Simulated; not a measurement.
**Nudged elastic band run: Cl2H2OSn**

Input file:

```yaml
crystal:
  periodic: [false, false, false]
  atoms:
    - { symbol: Sn, position_ang: [0.070905, -0.058974, 0.398012] }
    - { symbol: H, position_ang: [0.039093, -0.08814, 2.08789] }
    - { symbol: Cl, position_ang: [2.233761, 0.174822, -0.446044] }
    - { symbol: O, position_ang: [-1.007606, 1.450866, -0.218696] }
    - { symbol: H, position_ang: [-1.059737, 1.537756, -1.179813] }
    - { symbol: Cl, position_ang: [-0.784218, -2.014932, -0.54445] }
basis:
  gaussian: { orbitals: def2-SVP }
hamiltonian:
  xc: cam_b3lyp
  dispersion: d4
neb:
  order_check: false
  images: 7
  f_tol: 0.05
  max_iterations: 27
  final_atoms:
    - { symbol: Sn, position_ang: [0.12380895, -1.04427873, 0.97753081] }
    - { symbol: H, position_ang: [0.09516025, 1.51900603, 0.1405281] }
    - { symbol: Cl, position_ang: [2.12954187, 0.07769598, 0.15522821] }
    - { symbol: O, position_ang: [-0.74133948, 1.09828793, 0.41704822] }
    - { symbol: H, position_ang: [-1.18693452, 0.8555353, -0.41711264] }
    - { symbol: Cl, position_ang: [-0.92803907, -1.50484852, -1.1763237] }
  initial_path:
    images:
      - { positions_ang: [[0.070905, -0.058974, 0.398012], [0.039093, -0.08814, 2.08789], [2.233761, 0.174822, -0.446044], [-1.007606, 1.450866, -0.218696], [-1.059737, 1.537756, -1.179813], [-0.784218, -2.014932, -0.54445]] }
      - { positions_ang: [[0.05282325, -0.044465, 0.29914087], [0.26202782, -0.06061737, 1.99182625], [2.30304305, 0.12902919, -0.15703488], [-0.98455269, 1.4866492, -0.33243709], [-1.26385244, 1.49507002, -1.10656654], [-0.87729099, -2.00426803, -0.59802962]] }
      - { positions_ang: [[0.0347415, -0.029956, 0.20026975], [0.48496263, -0.03309473, 1.89576251], [2.37232509, 0.08323638, 0.13197424], [-0.96149937, 1.52243239, -0.44617818], [-1.46796788, 1.45238403, -1.03332008], [-0.97036398, -1.99360406, -0.65160924]] }
      - { positions_ang: [[0.01665976, -0.015447, 0.10139862], [0.70789745, -0.0055721, 1.79969876], [2.44160714, 0.03744356, 0.42098336], [-0.93844606, 1.55821559, -0.55991927], [-1.67208331, 1.40969805, -0.96007361], [-1.06343697, -1.9829401, -0.70518887]] }
      - { positions_ang: [[-0.00142199, -0.000938, 0.0025275], [0.93083227, 0.02195053, 1.70363502], [2.51088918, -0.00834925, 0.70999249], [-0.91539274, 1.59399878, -0.67366036], [-1.87619875, 1.36701206, -0.88682715], [-1.15650996, -1.97227613, -0.75876849]] }
      - { positions_ang: [[0.02988574, -0.26177318, 0.24627832], [0.72191426, 0.39621441, 1.31285829], [2.41555235, 0.01316206, 0.57130142], [-0.87187942, 1.47007107, -0.40098322], [-1.70388269, 1.23914287, -0.76939853], [-1.09939224, -1.85541923, -0.86315729]] }
      - { positions_ang: [[0.06119348, -0.52260837, 0.49002915], [0.51299626, 0.77047828, 0.92208156], [2.32021553, 0.03467337, 0.43261035], [-0.82836611, 1.34614336, -0.12830607], [-1.53156663, 1.11127368, -0.6519699], [-1.04227452, -1.73856232, -0.96754609]] }
      - { positions_ang: [[0.09250121, -0.78344355, 0.73377998], [0.30407825, 1.14474216, 0.53130483], [2.2248787, 0.05618468, 0.29391928], [-0.78485279, 1.22221565, 0.14437108], [-1.35925057, 0.98340449, -0.53454127], [-0.9851568, -1.62170542, -1.07193489]] }
      - { positions_ang: [[0.12380895, -1.04427873, 0.97753081], [0.09516025, 1.51900603, 0.1405281], [2.12954187, 0.07769598, 0.15522821], [-0.74133948, 1.09828793, 0.41704822], [-1.18693452, 0.8555353, -0.41711264], [-0.92803907, -1.50484852, -1.1763237]] }
```

Command:

```bash
$ dft run input.yaml --threads 2 --pin off --max-ram 3072MiB --backend cpu --events-out ev --progress --plain --runs-dir out
```

Output, in part (warnings, iteration lines, the closing report on the highest movable image, with atoms numbered from 0):

```
NEB end point (image 0): max|allowed force component| = 1.485e-3 eV/Å (the criterion of neb.relax_end_points is 1.000e-2)
NEB end point (image 8): max|allowed force component| = 3.289e-3 eV/Å (the criterion of neb.relax_end_points is 1.000e-2)
NEB iter   1: max|band force component| = 1.470e1 eV/Å  barrier→ = 5.4602 eV  barrier← = 6.6866 eV  Δτ_max = 0.2000 Å  (249 SCF iters)
NEB iter   2: max|band force component| = 2.734e0 eV/Å  barrier→ = 4.1588 eV  barrier← = 5.3853 eV  Δτ_max = 0.1998 Å  (250 SCF iters)
NEB iter   3: max|band force component| = 1.902e0 eV/Å  barrier→ = 3.3566 eV  barrier← = 4.5831 eV  Δτ_max = 0.2000 Å  (228 SCF iters)
NEB iter   4: max|band force component| = 2.248e0 eV/Å  barrier→ = 2.5268 eV  barrier← = 3.7533 eV  Δτ_max = 0.2000 Å  (220 SCF iters)
NEB iter   5: max|band force component| = 1.922e0 eV/Å  barrier→ = 2.4209 eV  barrier← = 3.6474 eV  Δτ_max = 0.1996 Å  (220 SCF iters)
NEB iter   6: max|band force component| = 2.703e0 eV/Å  barrier→ = 2.7168 eV  barrier← = 3.9433 eV  Δτ_max = 0.1009 Å  (227 SCF iters)
NEB iter   7: max|band force component| = 1.612e0 eV/Å  barrier→ = 2.7854 eV  barrier← = 4.0119 eV  Δτ_max = 0.1962 Å  (218 SCF iters)
NEB iter   8: max|band force component| = 2.084e0 eV/Å  barrier→ = 2.3928 eV  barrier← = 3.6193 eV  Δτ_max = 0.2000 Å  (235 SCF iters)
NEB iter   9: max|band force component| = 2.731e0 eV/Å  barrier→ = 2.2863 eV  barrier← = 3.5128 eV  Δτ_max = 0.2000 Å  (229 SCF iters)
NEB iter  10: max|band force component| = 2.113e0 eV/Å  barrier→ = 1.8920 eV  barrier← = 3.1185 eV  Δτ_max = 0.1007 Å  (222 SCF iters)
NEB iter  11: max|band force component| = 1.204e0 eV/Å  barrier→ = 1.9467 eV  barrier← = 3.1732 eV  Δτ_max = 0.2000 Å  (220 SCF iters)
NEB iter  12: max|band force component| = 2.110e0 eV/Å  barrier→ = 1.9529 eV  barrier← = 3.1794 eV  Δτ_max = 0.0993 Å  (225 SCF iters)
NEB iter  13: max|band force component| = 1.333e0 eV/Å  barrier→ = 1.7982 eV  barrier← = 3.0247 eV  Δτ_max = 0.1974 Å  (212 SCF iters)
NEB iter  14: max|band force component| = 9.171e-1 eV/Å  barrier→ = 1.6034 eV  barrier← = 2.8299 eV  Δτ_max = 0.1985 Å  (216 SCF iters)
NEB iter  15: max|band force component| = 6.482e0 eV/Å  barrier→ = 1.9074 eV  barrier← = 3.1339 eV  Δτ_max = 0.1000 Å  (212 SCF iters)
NEB iter  16: max|band force component| = 1.686e0 eV/Å  barrier→ = 1.8662 eV  barrier← = 3.0927 eV  Δτ_max = 0.1980 Å  (209 SCF iters)
NEB iter  17: max|band force component| = 6.702e-1 eV/Å  barrier→ = 1.9689 eV  barrier← = 3.1954 eV  Δτ_max = 0.1977 Å  (220 SCF iters)
NEB iter  18: max|band force component| = 7.117e-1 eV/Å  barrier→ = 1.9010 eV  barrier← = 3.1275 eV  CI = image 2  Δτ_max = 0.1192 Å  (209 SCF iters)
NEB iter  19: max|band force component| = 1.981e-1 eV/Å  barrier→ = 1.9476 eV  barrier← = 3.1741 eV  CI = image 2  Δτ_max = 0.0877 Å  (209 SCF iters)
NEB iter  20: max|band force component| = 2.238e-1 eV/Å  barrier→ = 1.9418 eV  barrier← = 3.1683 eV  CI = image 2  Δτ_max = 0.0364 Å  (211 SCF iters)
NEB iter  21: max|band force component| = 1.088e-1 eV/Å  barrier→ = 1.9380 eV  barrier← = 3.1645 eV  CI = image 2  Δτ_max = 0.0443 Å  (207 SCF iters)
NEB iter  22: max|band force component| = 9.062e-2 eV/Å  barrier→ = 1.9362 eV  barrier← = 3.1626 eV  CI = image 2  Δτ_max = 0.0415 Å  (203 SCF iters)
NEB iter  23: max|band force component| = 9.317e-2 eV/Å  barrier→ = 1.9351 eV  barrier← = 3.1616 eV  CI = image 2  Δτ_max = 0.0208 Å  (206 SCF iters)
NEB iter  24: max|band force component| = 3.816e-2 eV/Å  barrier→ = 1.9349 eV  barrier← = 3.1614 eV  CI = image 2  Δτ_max = 0.0000 Å  (384 SCF iters)
Total energy: -32946.98965450 eV, -1210.7795375312 hartree
Atom 0 at    -0.344444    -0.061059     0.551554 Å, force    -0.010305     0.010282    -0.009874 eV/Å
Atom 1 at     0.986607    -0.018800     1.703591 Å, force    -0.003415    -0.001450    -0.004388 eV/Å
Atom 2 at     2.231537     0.149262     0.340388 Å, force     0.008311    -0.000883     0.000786 eV/Å
Atom 3 at    -1.103592     1.491221    -0.374707 Å, force     0.002015    -0.016246     0.008457 eV/Å
Atom 4 at    -1.347064     1.310939    -1.294272 Å, force     0.001281     0.001439    -0.000815 eV/Å
Atom 5 at    -0.930845    -1.870165    -0.829655 Å, force     0.002114     0.006858     0.005834 eV/Å
Dipole moment:    -0.382812    -0.007410     0.236953 e Å
```

It converged. Neighbouring images differ by up to 1.6 eV, so the band resolves the path poorly. A vibrational analysis at the climbing image gives one clearly imaginary mode, 1151i cm⁻¹: a first-order saddle point. The orbitals stay closed-shell, which can raise the energy where a bond breaks towards radicals; this wasn't checked here.

Final band (atoms are numbered from 1 in the order of the input):

```json
{"image": "0", "path coordinate (Å)": "0.00", "energy (kcal/mol)": "0.0", "Sn1–H2 (Å)": "1.69", "H2–O4 (Å)": "2.96"}
{"image": "1", "path coordinate (Å)": "0.79", "energy (kcal/mol)": "10.4", "Sn1–H2 (Å)": "1.67", "H2–O4 (Å)": "3.18"}
{"image": "2", "path coordinate (Å)": "1.57", "energy (kcal/mol)": "44.6", "Sn1–H2 (Å)": "1.76", "H2–O4 (Å)": "3.31"}
{"image": "3", "path coordinate (Å)": "2.47", "energy (kcal/mol)": "7.9", "Sn1–H2 (Å)": "2.69", "H2–O4 (Å)": "3.84"}
{"image": "4", "path coordinate (Å)": "3.37", "energy (kcal/mol)": "4.4", "Sn1–H2 (Å)": "3.54", "H2–O4 (Å)": "4.16"}
{"image": "5", "path coordinate (Å)": "4.26", "energy (kcal/mol)": "3.6", "Sn1–H2 (Å)": "3.47", "H2–O4 (Å)": "3.37"}
{"image": "6", "path coordinate (Å)": "5.16", "energy (kcal/mol)": "0.1", "Sn1–H2 (Å)": "3.01", "H2–O4 (Å)": "2.33"}
{"image": "7", "path coordinate (Å)": "6.06", "energy (kcal/mol)": "-7.9", "Sn1–H2 (Å)": "2.47", "H2–O4 (Å)": "1.27"}
{"image": "8", "path coordinate (Å)": "6.95", "energy (kcal/mol)": "-28.3", "Sn1–H2 (Å)": "2.70", "H2–O4 (Å)": "0.98"}
```

Time of the run: 9.2 min on 2 threads of Intel(R) Xeon(R) Platinum 8259CL CPU @ 2.50GHz (Skylake/Cascade Lake), on a shared host, peak memory 0.26 GiB.
